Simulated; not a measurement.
Calculated with an electronic-structure code (gas phase, PBE0-D4/def2-TZVP geometries, no zero-point term in ΔE). CCSD(T)/CBS adds triple-zeta CCSD(T) − MP2 to the extrapolated MP2 energy (def2 sets, frozen cores). This one scheme is used for every species. Functionals use def2-TZVPP. B3LYP here is the variant with VWN-RPA as its local correlation; programs differ in this. def2 core potentials past Kr. For I outer-core shells are correlated without core-valence functions, which leaves a few kJ/mol of doubt a bond. Each species was taken in one conformer, which may not be the lowest.

`OC(O)I` + NH₃ → `NC(O)O` + HI  (substitution at a C–I bond)

Question: Is it downhill or uphill in electronic energy at CCSD(T)/CBS, and by how much? (Estimate.)

Answer: Computed: Downhill: ΔE = -0.14 eV.

Question: What do these levels give: BLYP-D4, B3LYP-D4, r2SCAN0-D4, CCSD(T)/def2-SVP, HF/def2-TZVPP, CCSD(T)/def2-TZVPP? (An estimate is asked.)

Answer: the program gave: BLYP-D4 -0.04, B3LYP-D4 -0.13, r2SCAN0-D4 -0.21, CCSD(T)/def2-SVP -0.48, HF/def2-TZVPP -0.40, CCSD(T)/def2-TZVPP -0.23 eV.

Question: What do rigid-rotor, harmonic-oscillator terms from PBE0-D4/def2-TZVP frequencies (298.15 K, 1 bar) make of the CCSD(T)/CBS value? (Estimate.)

Answer: The calculation gave: ΔZPE = -0.03 eV, ΔH = -0.19 eV, ΔS = -11 J/(mol·K), ΔG = -0.16 eV.

Largest T1 diagnostic among the species: 0.011.

At CCSD(T), def2-SVP lies −0.33 eV from the extrapolated value and def2-TZVPP −0.08 eV. From PBE to PBE0 (25 % exact exchange), in def2-TZVPP and without D4, ΔE moves by −0.10 eV.

Wall-clock times of runs on species here (2 to 9 atoms): BLYP-D4/def2-TZVPP single point (4 runs), 0.3 to 1.7 s each; B3LYP-D4/def2-TZVPP single point (4 runs), 0.4 to 2.9 s each; PBE0-D4/def2-TZVP relaxation (4 runs), 2 to 20 s each; PBE0-D4/def2-TZVP vibrational analysis (4 runs), 3.6 to 80 s each. They ran on 2 threads of various AMD EPYC, Arm Neoverse and Intel Xeon processors (where recorded). Some hosts were shared with other jobs. The program was a development build.
